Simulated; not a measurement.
Ionisation ladder of silver, from Ag VII to Ag XIX. Each ion is in the ground configuration listed by NIST, and IE = E(next ion) - E(this ion). Calculated with a radial shooting solver on a logarithmic mesh with Libxc functionals: scalar-relativistic Kohn-Sham, PBEsol, spin-polarised, spherical densities, point nucleus; open shells are filled with parallel spins first (spin-orbit coupling, left out, can overturn this in heavy ions).

| species | configuration | E (hartree) | IE, Delta-SCF (eV) | -e(HOMO) (eV) | HOMO | <r> HOMO (bohr) | IE, NIST (eV) | kind | error (eV) |
|---|---|---|---|---|---|---|---|---|---|
| Ag VII | [Kr] 4d5 | -5303.72546 | 106.98 | 97.543 | 4d up | 1.12 | 106 | theory | +1.0 |
| Ag VIII | [Kr] 4d4 | -5299.79413 | 126.41 | 116.58 | 4d up | 1.08 | 125 | theory | +1.4 |
| Ag IX | [Kr] 4d3 | -5295.14871 | 146.59 | 136.40 | 4d up | 1.05 | 145 | theory | +1.5 |
| Ag X | [Kr] 4d2 | -5289.76179 | 167.44 | 156.93 | 4d up | 1.03 | 167 | theory | +0.4 |
| Ag XI | [Kr] 4d1 | -5283.60843 | 188.90 | 178.11 | 4d up | 1.00 | 188 | theory | +0.9 |
| Ag XII | [Kr] | -5276.66637 | 273.21 | 261.29 | 4p | 0.894 | 271.5 | semi-emp. | +1.8 |
| Ag XIII | [Ar] 3d10 4s2 4p5 | -5266.62602 | 297.32 | 285.34 | 4p down | 0.881 | 294 | theory | +3.3 |
| Ag XIV | [Ar] 3d10 4s2 4p4 | -5255.69964 | 321.36 | 309.47 | 4p down | 0.868 | 321 | theory | +0.4 |
| Ag XV | [Ar] 3d10 4s2 4p3 | -5243.88980 | 353.28 | 340.54 | 4p up | 0.855 | 347 | theory | +6.3 |
| Ag XVI | [Ar] 3d10 4s2 4p2 | -5230.90703 | 378.99 | 366.23 | 4p up | 0.844 | 381 | theory | -2.0 |
| Ag XVII | [Ar] 3d10 4s2 4p1 | -5216.97943 | 404.53 | 391.93 | 4p up | 0.833 | 408.4 | semi-emp. | -3.9 |
| Ag XVIII | [Ar] 3d10 4s2 | -5202.11317 | 473.49 | 460.77 | 4s | 0.793 | 469 | theory | +4.5 |
| Ag XIX | [Ar] 3d10 4s1 | -5184.71260 | 503.52 | 490.62 | 4s up | 0.784 | 500.9 | semi-emp. | +2.7 |

Reference values: NIST Atomic Spectra Database (exp. = measured, semi-emp. = semi-empirical, theory = theoretical value adopted there). The ionisation energy per charge of the ion left behind rises most, in proportion, at Ag XII ([Kr]), from 17.173 to 22.768 eV. Against the entries that are not theoretical the mean signed error is +0.1 % and the largest -1.0 %. Open shells are spherical and high-spin; term and fine-structure splittings are not resolved.

Time and hardware: 14 timed runs behind this took 0.19 to 5.4 s of wall time each (median 0.24 s), on one thread (processor not recorded).
